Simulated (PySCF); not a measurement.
CH₃BrOZn (SMILES C[O][Zn][Br]), singlet, geometry from GFN2-xTB (such geometries of metal compounds can be far from the true shape); B3LYP/6-31G, IEF-PCM(2-propanol) in PySCF.

Input for PySCF:
```python
from pyscf import gto, scf, dft, solvent

mol = gto.Mole()
mol.atom = '''
    Zn   -0.19957221    0.03805809   -0.64998505
    Br   -0.50967234    0.56280862    1.49439479
    O     1.10769182   -0.92706294   -1.24179631
    C     1.61039854   -1.44123338   -2.43837332
    H     1.88927849   -0.64981748   -3.14088319
    H     2.51023111   -2.00653113   -2.17487335
    H     0.90226299   -2.11979218   -2.92389907
'''
mol.basis = '6-31g'
mol.verbose = 4
mol.build()

mf = dft.RKS(mol)
mf.xc = 'b3lyp'
mf = mf.PCM()
mf.with_solvent.method = 'IEF-PCM'
mf.with_solvent.eps = 19.264
mf.with_solvent.lebedev_order = 41
mf.kernel()
```

What the program printed (banner, timings and long lists left out):

```
PySCF version 2.14.0

[INPUT] verbose = 4
[INPUT] num. atoms = 7
[INPUT] num. electrons = 82
[INPUT] charge = 0
[INPUT] spin (= nelec alpha-beta = 2S) = 0
[INPUT] symmetry False subgroup None
[INPUT] Mole.unit = angstrom
[INPUT] Symbol           X                Y                Z      unit          X                Y                Z       unit  Magmom
[INPUT]  1 Zn    -0.199572210000   0.038058090000  -0.649985050000 AA   -0.377136818974   0.071919366924  -1.228293729562 Bohr   0.0
[INPUT]  2 Br    -0.509672340000   0.562808620000   1.494394790000 AA   -0.963141135866   1.063554152344   2.823996875077 Bohr   0.0
[INPUT]  3 O      1.107691820000  -0.927062940000  -1.241796310000 AA    2.093234170221  -1.751895056834  -2.346654928395 Bohr   0.0
[INPUT]  4 C      1.610398540000  -1.441233380000  -2.438373320000 AA    3.043212191999  -2.723536369781  -4.607857764246 Bohr   0.0
[INPUT]  5 H      1.889278490000  -0.649817480000  -3.140883190000 AA    3.570218919132  -1.227977068155  -5.935409018350 Bohr   0.0
[INPUT]  6 H      2.510231110000  -2.006531130000  -2.174873350000 AA    4.743649307263  -3.791794296114  -4.109914987115 Bohr   0.0
[INPUT]  7 H      0.902262990000  -2.119792180000  -2.923899070000 AA    1.705029943431  -4.005826661195  -5.525368458170 Bohr   0.0

nuclear repulsion = 478.100427915672
number of shells = 38
number of NR pGTOs = 236
number of NR cGTOs = 78
basis = 6-31g
ecp = {}

******** <class 'pyscf.solvent._attach_solvent.PCMRKS'> ********
method = PCMRKS
initial guess = minao
damping factor = 0
level_shift factor = 0
DIIS = <class 'pyscf.scf.diis.CDIIS'>
diis_start_cycle = 1
diis_space = 8
diis_damp = 0
SCF conv_tol = 1e-09
SCF conv_tol_grad = None
SCF max_cycles = 50
direct_scf = True
direct_scf_tol = 1e-13
XC library pyscf.dft.libxc version 7.1.2
    S. Lehtola, C. Steigemann, M. J. T. Oliveira, and M. A. L. Marques,  SoftwareX 7, 1–5 (2018)
XC functionals = b3lyp
    P. J. Stephens, F. J. Devlin, C. F. Chabalowski, and M. J. Frisch,  J. Phys. Chem. 98, 11623 (1994)
radial grids:
    Treutler-Ahlrichs [JCP 102, 346 (1995); DOI:10.1063/1.469408] (M4) radial grids

becke partition: Becke, JCP 88, 2547 (1988); DOI:10.1063/1.454033
pruning grids: <function nwchem_prune>
grids dens level: 3
symmetrized grids: False
atomic radii adjust function: <function treutler_atomic_radii_adjust>
small_rho_cutoff = 0
******** <class 'pyscf.solvent.pcm.PCM'> (In testing) ********

WARN: PCM is an experimental feature. It is still in testing.
Features and APIs may be changed in the future.

lebedev_order = 41 (590 grids per sphere)
eps = 19.264
frozen = False
Set gradient conv threshold to 3.16228e-05
Initial guess from minao.
tot grids = 98688
PCM E_diel = -0.00450077749905131
Solvent Energy = -0.00450077749905131
init E= -4466.91335978188
  HOMO = -0.310731714638624  LUMO = -0.0877592465153603  gap/eV = 6.06739
PCM E_diel = -0.0666601910792953
Solvent Energy = -0.0666601910792953
cycle= 1 E= -4467.95281023407  delta_E= -1.04  |g|= 0.827  |ddm|= 2.46
  HOMO = -0.0719807503587946  LUMO = -0.00953422471994347  gap/eV = 1.69926
PCM E_diel = -0.0412780420348337
Solvent Energy = -0.0412780420348337
cycle= 2 E= -4467.17331034967  delta_E= 0.779  |g|= 2.02  |ddm|= 2.18
  HOMO = -0.253842040808772  LUMO = -0.0547792868013812  gap/eV = 5.41677
PCM E_diel = -0.0429487965210253
Solvent Energy = -0.0429487965210253
cycle= 3 E= -4468.08033861245  delta_E= -0.907  |g|= 0.218  |ddm|= 1.68
  HOMO = -0.241015212892642  LUMO = -0.0516762448403929  gap/eV = 5.15218
PCM E_diel = -0.0452473401145708
Solvent Energy = -0.0452473401145708
cycle= 4 E= -4468.08926651461  delta_E= -0.00893  |g|= 0.105  |ddm|= 0.344
  HOMO = -0.241887523128395  LUMO = -0.0505199553598525  gap/eV = 5.20738
PCM E_diel = -0.0442311465138255
Solvent Energy = -0.0442311465138255
cycle= 5 E= -4468.09064008699  delta_E= -0.00137  |g|= 0.0261  |ddm|= 0.0839
  HOMO = -0.241430044184773  LUMO = -0.0495915087658321  gap/eV = 5.22019
PCM E_diel = -0.0439248608871924
Solvent Energy = -0.0439248608871924
cycle= 6 E= -4468.09073875804  delta_E= -9.87e-05  |g|= 0.00434  |ddm|= 0.0253
  HOMO = -0.242005207611306  LUMO = -0.0496398853990736  gap/eV = 5.23453
PCM E_diel = -0.0439233971538377
Solvent Energy = -0.0439233971538377
cycle= 7 E= -4468.09074149054  delta_E= -2.73e-06  |g|= 0.000729  |ddm|= 0.00464
  HOMO = -0.24206955031145  LUMO = -0.0496600128661036  gap/eV = 5.23573
PCM E_diel = -0.0439646935120734
Solvent Energy = -0.0439646935120734
cycle= 8 E= -4468.09074171429  delta_E= -2.24e-07  |g|= 9.9e-05  |ddm|= 0.0016
  HOMO = -0.242063541185495  LUMO = -0.0496510145710976  gap/eV = 5.23581
PCM E_diel = -0.0439664637809017
Solvent Energy = -0.0439664637809017
cycle= 9 E= -4468.0907417171  delta_E= -2.81e-09  |g|= 4.32e-05  |ddm|= 0.000194
  HOMO = -0.242059063227476  LUMO = -0.0496503100253083  gap/eV = 5.23571
PCM E_diel = -0.0439663199975086
Solvent Energy = -0.0439663199975086
cycle= 10 E= -4468.09074171753  delta_E= -4.34e-10  |g|= 1.68e-05  |ddm|= 4.42e-05
  HOMO = -0.242053802569321  LUMO = -0.0496494189962422  gap/eV = 5.23559
PCM E_diel = -0.0439660149993715
Solvent Energy = -0.0439660149993715
Extra cycle  E= -4468.09074171744  delta_E= 9.82e-11  |g|= 2.92e-05  |ddm|= 3.45e-05
converged SCF energy = -4468.09074171744
```
